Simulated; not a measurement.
Question: Coherent X-ray form factor from a spherical all-electron density. All-electron calculation, Dirac Kohn-Sham, LDA (Slater exchange, Perdew-Wang correlation), spin-unpolarised, spherical densities, finite nucleus; Fermi nuclear charge, rms radius of each element as measured or else 0.836 A^(1/3) + 0.57 fm. Program: a radial shooting solver on a logarithmic mesh with Libxc functionals.

sin(theta)/lambda (1/angstrom)  f0 (electrons)
0.05                                    90.226
0.1                                     86.165
0.15                                    81.559
0.2                                     77.027
0.25                                    72.685
0.3                                     68.606
0.4                                     61.417
0.5                                     55.404
0.6                                     50.259
0.8                                     41.866
1                                       35.446
1.25                                    29.252
1.5                                     24.355
2                                       17.735

The species is in the configuration that NIST lists as its ground one. Which atom or ion scatters so?

Answer: Neutral uranium, [Rn] 5f3 6d1 7s2. Extrapolating in s^2 from the first two rows gives f0(0) = 91.6, near the electron count 92; among species with that count, the fall with angle is slower the higher Z, and the table is that of Z = 92; from so few rows the species is fixed only to a neighbour or two.

Run time: the calculation behind this took 0.21 s on one thread (processor not recorded).
